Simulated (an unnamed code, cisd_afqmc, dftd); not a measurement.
Species: SiH2Cl2, charge 0, singlet. SiH2Cl2 (dichlorosilane, SMILES [SiH2](Cl)Cl).
B3LYP-D3(BJ)/def2-TZVP minimum from the unnamed code:
```xyz
5

Si    -0.0248    -0.7650     0.0400
Cl     1.6947     0.3538    -0.0114
Cl    -1.6683     0.4617    -0.0313
H     -0.0563    -1.5128     1.3053
H     -0.0459    -1.6411    -1.1402
```

Quantity: enthalpy of formation at 298 K (by atomisation, with harmonic B3LYP-D3(BJ) thermal terms and the atoms' measured values of the G2/97 table; no spin-orbit terms), in kJ/mol. Radicals and triplets start from unrestricted determinants; spin-orbit coupling is neglected. Correlated methods leave the cores frozen. Rows without X2C or -DK are non-relativistic. AFQMC/CISD: phaseless, guided by CISD from CCSD amplitudes; bars are statistical, one sigma. Outlying blocks are dropped, and bars are widened where a walk drifts. Over all cases where full CI ran beside it in this data, AFQMC minus full CI had a median of +0.1 mEh and passed +0.4 mEh in a tenth of the cases. CBS(X,Y): correlation extrapolated as X^-3, Hartree-Fock from the larger set (Q,5: extrapolated as (X+1)exp(-9√X)). A bracket is a step between two methods taken in the basis named. The functionals are non-relativistic, so their misses hold any scalar relativity. Double hybrids freeze cores in their MP2 part. 'core' is core correlation in cc-pwCVTZ (1s frozen past Ne), 'X2C' scalar relativity in cc-pVTZ-DK, both at CCSD(T). Where a partner has so few electrons that a lower coupled-cluster level is exact, that level stands in.

| level | program | enthalpy of formation at 298 K (kJ/mol) | difference against the last row |
|---|---|---|---|
| HF/cc-pV(D+d)Z | unnamed code | 57.7 | 389.0 |
| HF/cc-pV(5+d)Z | unnamed code | 19.8 | 351.1 |
| CAM-B3LYP-D4/def2-TZVPD | unnamed code + dftd4 | -305.1 | 26.2 |
| B2PLYP-D4/def2-TZVPD | unnamed code + dftd4 | -296.3 | 35.0 |
| AFQMC/CISD/cc-pV(D+d)Z | cisd_afqmc | -183.7 ± 2.8 | 147.6 |
| CCSD(T)/CBS(cc-pV(Q+d)Z,cc-pV(5+d)Z) + [AFQMC/CISD - CCSD(T)]/cc-pV(T+d)Z + core + X2C | unnamed code + cisd_afqmc | -334.3 ± 1.3 | -3.0 |
| CCSD(T)/CBS(cc-pV(Q+d)Z,cc-pV(5+d)Z) + [CCSDT(Q) - CCSD(T)]/cc-pV(D+d)Z + core + X2C | unnamed code | -331.3 | 0.0 |
